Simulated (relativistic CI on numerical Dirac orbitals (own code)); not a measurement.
# Electric-dipole transitions in No⁹⁸⁺

These numbers are calculated, not measured: Dirac-Coulomb-Breit CI, separate exchange-only KLI orbitals for each configuration, QED by a radiative potential, unscaled Slater integrals (own radial code, finite nucleus).

Configuration list (outside the closed core 1s2): 2s2, 2s.2p, 2p2, 2p.3s, 2p.3p, 2s.3s, 2s.3p, 2s.3d, 2s.4s, 2s.4p, 2s.4d, 2s.4f, 2s.5s, 2s.5p, 3s2, 2s.5d, 2s.5f, 2s.5g, 3s.3p, 3p2. Levels of other configurations are missing.

| λ vac (Å) | Lower | Upper | A (s⁻¹) | log gf | S velocity/length |
| --- | --- | --- | --- | --- | --- |
| 0.4733 | 2s.2p 3P°_1 [3] | 2s.3d 3D_2 [22] | 6.75e+15 | 0.05 | 0.99 |
| 0.6276 | 2s.2p 3P°_2 [5] | 2s.3d 3D_3 [25] | 6.22e+15 | 0.41 | 1.00 |
| 0.6314 | 2s.2p 1P°_1 [6] | 2s.3d 1D_2 [26] | 5.55e+15 | 0.22 | 0.99 |
| 1.6663 | 2s.2p 3P°_2 [5] | 2p2 3P_2 [9] | 3.00e+14 | -0.20 | 1.00 |
| 1.6752 | 2s2 1S_0 [1] | 2s.2p 1P°_1 [6] | 3.91e+14 | -0.31 | 1.02 |
| 1.6806 | 2s.2p 3P°_1 [3] | 2p2 1D_2 [8] | 2.89e+14 | -0.21 | 1.02 |
| 1.7532 | 2s.3p 3P°_2 [19] | 2s.4d 3D_3 [39] | 6.62e+14 | 0.33 | 1.00 |
| 1.7616 | 2s.3d 3D_1 [21] | 2s.4f 3F°_2 [42] | 1.19e+15 | 0.44 | 1.00 |
| 1.7628 | 2s.3d 3D_2 [22] | 2s.4f 3F°_3 [41] | 1.31e+15 | 0.63 | 1.00 |
| 1.8616 | 2s.3d 3D_3 [25] | 2s.4f 3F°_4 [43] | 1.32e+15 | 0.79 | 1.00 |
| 1.8678 | 2s.3d 1D_2 [26] | 2s.4f 1F°_3 [44] | 1.24e+15 | 0.66 | 1.00 |
| 3.7897 | 2s.4d 3D_1 [37] | 2s.5f 3F°_2 [60] | 2.12e+14 | 0.36 | 1.00 |
| 3.7921 | 2s.4d 3D_2 [38] | 2s.5f 3F°_3 [59] | 2.35e+14 | 0.55 | 1.00 |
| 3.9764 | 2s.4d 3D_3 [39] | 2s.5f 3F°_4 [61] | 2.48e+14 | 0.72 | 1.00 |
| 3.9858 | 2s.4d 1D_2 [40] | 2s.5f 1F°_3 [63] | 2.37e+14 | 0.60 | 1.00 |
| 3.9884 | 2s.4f 3F°_3 [41] | 2s.5g 3G_4 [62] | 4.05e+14 | 0.94 | 1.00 |
| 3.9896 | 2s.4f 3F°_2 [42] | 2s.5g 3G_3 [64] | 3.86e+14 | 0.81 | 1.00 |
| 4.0747 | 2s.4f 3F°_4 [43] | 2s.5g 3G_5 [65] | 4.08e+14 | 1.05 | 1.00 |
| 4.0772 | 2s.4f 1F°_3 [44] | 2s.5g 1G_4 [66] | 3.96e+14 | 0.95 | 1.00 |
| 5.6343 | 2s.3s 3S_1 [11] | 2s.3p 3P°_2 [19] | 4.85e+13 | 0.06 | 1.01 |

Terms are leading LS components. Brackets give the number of a level in order of energy, since labels repeat. The list gives strong lines, with weight on those to low levels, among the lowest 66 of 76 levels, so that lines to higher ones, which can be the strongest, are missing. Levels whose partners in the same complex of configurations lie outside the list can be far off, and so can their lines. Rates are taken at the computed energies, electric ones in the length gauge. A velocity-to-length ratio far from 1 marks an uncertain rate.

At this charge energies of transitions that change n are usually good to better than 1 %, and those within a shell (Δn = 0) to a few per cent.

LS names give the leading component of a level, which can be under half, so a name can repeat, a term be missing and a line seem to break the LS rules.

The run behind this took 1.8 s (wall time) on one thread (processor not recorded).
